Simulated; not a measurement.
Reactions of CH8GeSSi (`[CH3][GeH]([SiH3])[SH]`).

Computed with an electronic-structure code on PBE0-D4/def2-TZVP structures; ΔE is electronic, products minus reactants. CCSD(T)/CBS adds triple-zeta CCSD(T) − MP2 to the extrapolated MP2 energy (def2 sets, frozen cores). This one scheme is used for every species. DFT in def2-TZVPP. No spin–orbit coupling; open shells (•) take unrestricted orbitals. def2 core potentials past Kr. For Ge, In outer-core shells are correlated without core-valence functions, which leaves a few kJ/mol of doubt a bond. Scalar relativity is left out up to krypton. One conformer a species, not always the lowest.

| reaction | ωB97X-V (kJ/mol) | HF/CBS(def2) (kJ/mol) | r2SCAN-D4 (kJ/mol) | ωB97M-V (kJ/mol) | CCSD(T)/CBS(def2) (kJ/mol) |
| --- | --- | --- | --- | --- | --- |
| `[CH3][GeH]([SiH3])[SH]` + `[OH][In]([SH])[Cl]` → `[SiH3][O][In]([SH])[Cl]` + `[CH3][GeH2][SH]` | -82 | -116 | -74 | -82 | -82 |
| `[CH3][GeH]([SiH3])[SH]` → `[CH3][GeH][SiH3]`• + `[SH]`• | 345 | 228 | 329 | 340 | 346 |
| `[CH3][GeH]([SiH3])[SH]` → `C[SiH3]` + `[SH][GeH]` | 117 | 80 | 115 | 99 | 111 |
| `[CH3][GeH]([SiH3])[SH]` + H₂ → `[SiH3][GeH2][SH]` + CH₄ | -36 | -58 | -33 | -34 | -31 |
| `[CH3][GeH]([SiH3])[SH]` + `C[Si](O)(O)F` → `CO[Si](C)(O)F` + `[SiH3][GeH2][SH]` | 84 | 73 | 90 | 89 | 95 |
| `[CH3][GeH]([SiH3])[SH]` + H₂ → `[CH3][GeH2][SH]` + SiH₄ | -7 | -37 | 2 | -6 | -1 |
| `[CH3][GeH]([SiH3])[SH]` → `[CH2]` (triplet) + `[SiH3][GeH2][SH]` | 479 | 317 | 449 | 472 | 473 |
| `[CH3][GeH]([SiH3])[SH]` + PH₃ → `[CH3][GeH]([SiH3])[PH2]` + H₂S | 23 | 32 | 21 | 23 | 21 |
| `[CH3][GeH]([SiH3])[SH]` + `C[CH2][AlH][OH]` → `C[CH2][AlH][O][SiH3]` + `[CH3][GeH2][SH]` | -93 | -128 | -87 | -93 | -91 |
| `[CH3][GeH]([SiH3])[SH]` + CH₄ → `[CH3][GeH]([CH3])[SiH3]` + H₂S | 70 | 75 | 75 | 70 | 69 |

Largest T1 diagnostic: 0.015, for `[SH][GeH]`.

Wall-clock times of runs on species here (2 to 14 atoms): PBE0-D4/def2-TZVPP single point (21 runs), 0.05 to 7 s each on 2 to 4 threads, plus one NVIDIA H100 GPU for 2 of the runs; PBE0-D4/def2-TZVP vibrational analysis (15 runs), 0.15 s to 3.3 min each on 2 to 4 threads, plus one NVIDIA H100 GPU for one of the runs. They ran on various AMD EPYC, Arm Neoverse and Intel Xeon processors (where recorded). Some hosts and some GPUs were shared with other jobs. The program was a development build.
